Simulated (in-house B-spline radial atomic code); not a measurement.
## Ionising Bk LIII (Bk52+) with different functionals

Computed with a radial B-spline atomic code at the basis-set limit: scalar-relativistic (spin-free X2C) Hamiltonian, Fermi nucleus of rms radius 5.81532 fm, spin-polarised at highest spin, spherical fractional occupations for the functionals, the average over the highest-spin determinants for Hartree-Fock. The ionisation energy is the difference of two self-consistent energies, [Kr] 4d9 → [Kr] 4d8, without Breit or QED terms; ε is the level of the shell that loses the electron (its least bound occupied spin orbital). There is no spin-orbit coupling in this Hamiltonian.

Hybrids are left out here: with spherical fractional occupations of an open shell their exact exchange keeps a self-interaction that integer-occupation calculations don't have.

```json
{"method": "Hartree-Fock", "rung": "Hartree-Fock", "ΔSCF (eV)": "?", "-ε(4d) (eV)": "?"}
{"method": "LDA exchange-only", "rung": "LDA", "ΔSCF (eV)": "3183.7", "-ε(4d) (eV)": "3145.4"}
{"method": "PBEsol", "rung": "GGA", "ΔSCF (eV)": "3187.0", "-ε(4d) (eV)": "3148.7"}
{"method": "BLYP", "rung": "GGA", "ΔSCF (eV)": "3186.9", "-ε(4d) (eV)": "3148.6"}
{"method": "BP86", "rung": "GGA", "ΔSCF (eV)": "?", "-ε(4d) (eV)": "?"}
```

Q: What does BP86 give?

A: ΔSCF 3187.7 eV, and -ε(4d) = 3149.4 eV.

Q: What does Hartree-Fock give?

A: ΔSCF 3186.7 eV, and -ε(4d) = 3188.3 eV.

Q: How do they compare with the NIST value?

A: NIST lists 3154 eV ± 4 (tabulated theory, ground level to ground level). Errors run from +29.7 to +33.7 eV. The correlated functionals all miss on the same side by more than they spread, so the cause is common to them (spin-orbit coupling, Breit-QED terms, multiplet and fine-structure energies, or a listed next ion that isn't the cheapest removal here) and closeness doesn't rank the functionals. Hartree-Fock also lacks correlation.

Run times: 5 timed runs behind this took 0.18 to 0.31 s of wall time each (median 0.21 s), on one thread (processor not recorded).
